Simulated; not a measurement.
Excited configurations of Fr IV: one electron is placed in a higher orbital outside [Hg] 6p3. The ground configuration is [Hg] 6p4. Calculated with a radial shooting solver on a logarithmic mesh with Libxc functionals: scalar-relativistic Kohn-Sham, PBEsol, spin-polarised, spherical densities, finite nucleus; open shells are filled with parallel spins first (spin-orbit coupling, left out, can overturn this in heavy ions); Fermi nuclear charge, rms radius 5.6951 fm. Excitation = E - E(ground); binding = E(ion) - E, where the ion is the core of charge +4; n* = 4/sqrt(2 binding) in atomic units, and the quantum defect is n - n*.

outer orbital  excitation (eV)  binding (eV)     n*  quantum defect  eigenvalue (eV)  <r> (bohr)
5f                      18.190        22.602  3.103           1.897          -17.487       2.126
6d                      15.691        25.101  2.945           3.055          -21.373       2.827
6f                      28.447        12.345  4.199           1.801          -10.634       5.274
7s                      16.688        24.104  3.005           3.995          -21.381       3.549
7p                      21.801        18.991  3.386           3.614          -16.862       4.273
7d                      27.317        13.475  4.019           2.981          -11.916       5.636
7f                      32.514         8.278  5.128           1.872           -7.246       8.670

The Delta-SCF ionisation energy is 40.792 eV (NIST Atomic Spectra Database: 39 eV, theoretical). Self-interaction in the functional shifts the binding energies and quantum defects, so they are the method's values and not measured ones. Open shells are spherical and high-spin; term and fine-structure splittings are not resolved. Spin-orbit splitting is averaged out at the scalar-relativistic level.

Run times: 9 timed runs behind this needed 0.38 to 0.42 s of wall time each (median 0.4 s), on one thread (processor not recorded).
